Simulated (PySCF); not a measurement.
Compound: C7H12N2.
Atom-mapped SMILES: `[CH3:1][CH:2]([CH3:3])[c:4]1[cH:5][n:6]([CH3:7])[cH:8][n:9]1`

Structure used (GFN2-xTB), in Å, numbered top down from 1:
```
atom  x, y, z in Å
C1    -2.377    0.837   -0.584
C2    -1.597    0.137    0.530
C3    -2.185   -1.249    0.801
C4    -0.160    0.010    0.137
C5     0.952    0.522    0.747
N6     2.026    0.132   -0.008
C7     3.409    0.405    0.259
C8     1.518   -0.596   -1.028
N9     0.219   -0.687   -0.974
H10   -3.426    0.934   -0.315
H11   -1.971    1.829   -0.767
H12   -2.297    0.257   -1.499
H13   -1.652    0.740    1.443
H14   -3.242   -1.174    1.047
H15   -2.069   -1.868   -0.085
H16   -1.668   -1.729    1.629
H17    1.066    1.118    1.629
H18    3.954    0.497   -0.681
H19    3.500    1.338    0.816
H20    3.859   -0.400    0.847
H21    2.132   -1.035   -1.790
```

Definitions: NICS(0) = −σiso at the ring centroid; NICS(1) = −σiso and NICS(1)zz = −σzz at ±1 Å along the ring normal z. Level: GIAO PBE0/pcSseg-1 (PySCF, non-relativistic, gas phase) on the GFN2-xTB geometry, one conformer.

Ring bond lengths (Å), with Mayer bond orders in brackets: C4–C5 1.368 (1.53), C5–N6 1.369 (1.10), N6–C8 1.353 (1.17), C8–N9 1.303 (1.61), N9–C4 1.365 (1.34).

What do the NICS probes read (ppm)?

```tsv
ring	type	NICS(0)	NICS(1), two faces	NICS(1)zz, two faces	rms pucker (Å)	centre to ring atoms, mean (Å)
C4–C5–N6–C8–N9	5-membered ring with 2 N; formal bonds all aromatic	-12.3	-10.6 / -10.8	-27.8 / -28.2	0.00	1.15
```

What do they say, and how far can they be read as aromaticity?

- C4–C5–N6–C8–N9: mean NICS(1)zz -28.0 ppm, shielded. For a flat ring without four-coordinate atoms the NICS criterion counts such a value as aromatic.

And the bond-length index? Use HOMA with the parameters of Krygowski (1993).

- C4–C5–N6–C8–N9: HOMA 0.91; the largest term is that of C5–N6, α(R − Ropt)² = 0.11. The geometric and the magnetic index point the same way.

What is the mean of the two in-plane components of NICS at the second NICS(1) probe listed for ring C4–C5–N6–C8–N9, 1 Å off the ring?

The isotropic value is a third of the trace: (3 × -10.8 − (-28.2))/2 = -2.1 ppm.

List the ring angles and the Hirshfeld charges of the ring atoms.

- C4–C5–N6–C8–N9: C4 109.2° (+0.020 e), C5 106.6° (-0.053 e), N6 105.9° (-0.010 e), C8 112.3° (+0.029 e), N9 106.0° (-0.199 e); sum 540.0° against 540° for a flat convex ring.

What are the shieldings of the ring atoms and their hydrogens in the same run (means over atoms taken as equivalent)?

| atoms | environment | σ isotropic (ppm) | principal values of the symmetric part, first atom (ppm) |
| --- | --- | --- | --- |
| C4 | substituted aromatic carbon | 31.3 | -36.8, 11.4, 119.3 |
| C5 | aromatic CH next to a ring nitrogen | 67.9 | -3.7, 84.2, 123.3 |
| N6 | pyrrole-type nitrogen | 88.0 | -22.3, 114.0, 172.3 |
| C8 | aromatic CH next to a ring nitrogen | 46.8 | -22.2, 58.6, 104.1 |
| N9 | pyridine-type nitrogen | -34.4 | -243.1, -101.0, 241.0 |
| H17 | aromatic hydrogen | 25.17 | 22.3, 25.1, 28.1 |
| H21 | aromatic hydrogen | 24.55 | 20.6, 25.8, 27.2 |

The run took 2.5 min wall, 2.2 min CPU (grids of density and orbitals included) on one thread of an Intel Xeon at 2.50 GHz, shared host with 64 logical CPUs at a one-minute load of 54, and the process peaked at 1.1 GiB of memory. This is the whole shielding run at PBE0/pcSseg-1, SCF included.
